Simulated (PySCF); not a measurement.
Precursor series Zr CH3-H. All species are isolated molecules in the gas phase. One relaxed conformer stands for each flexible species; it need not be the lowest.

Calculation: PBE-D3(BJ)/def2-TZVP // PBE-D3(BJ)/def2-SVP (PySCF). 

| species | HOMO–LUMO gap (eV) | HOMO (eV) | charge on the central atom (Mulliken) (e) | coordination number |
|---|---|---|---|---|
| 0 of 4 CH3 replaced by H | 4.33 | … | 1.40 | 4 |
| 1 of 4 CH3 replaced by H ([Zr(CH3)3(H)]) | 4.20 | … | … | 4 |
| 2 of 4 CH3 replaced by H ([Zr(CH3)2(H)2]) | 3.98 | -6.56 | 0.95 | 4 |
| 4 of 4 CH3 replaced by H | 3.69 | … | 0.67 | 4 |

Problem. Complete the blanks.

Solution. 
- 0 of 4 CH3 replaced by H, HOMO (eV): -6.10
- 1 of 4 CH3 replaced by H ([Zr(CH3)3(H)]), HOMO (eV): -6.30
- 1 of 4 CH3 replaced by H ([Zr(CH3)3(H)]), charge on the central atom (Mulliken) (e): 1.17
- 4 of 4 CH3 replaced by H, HOMO (eV): -7.20
